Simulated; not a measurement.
Species: Mo. Configuration: [Kr] 4d4 5s2 (not the ground configuration). Calculated with a radial shooting solver on a logarithmic mesh with Libxc functionals: Dirac Kohn-Sham, PBE, spin-unpolarised, spherical densities, point nucleus; open shells are shared between the two j in proportion to 2j + 1.

X-ray form factor f0, the Fourier transform of the density (f0(0) = 42):

sin(theta)/lambda (1/angstrom)  f0 (electrons)
0.05                                    40.948
0.1                                     38.469
0.15                                    35.648
0.2                                     32.990
0.25                                    30.578
0.3                                     28.398
0.4                                     24.706
0.5                                     21.842
0.6                                     19.591
0.8                                     16.000
1                                       12.953
1.25                                     9.903
1.5                                      7.845
2                                        5.819

Run time: the calculation behind this took 0.17 s of wall time on one thread (processor not recorded).
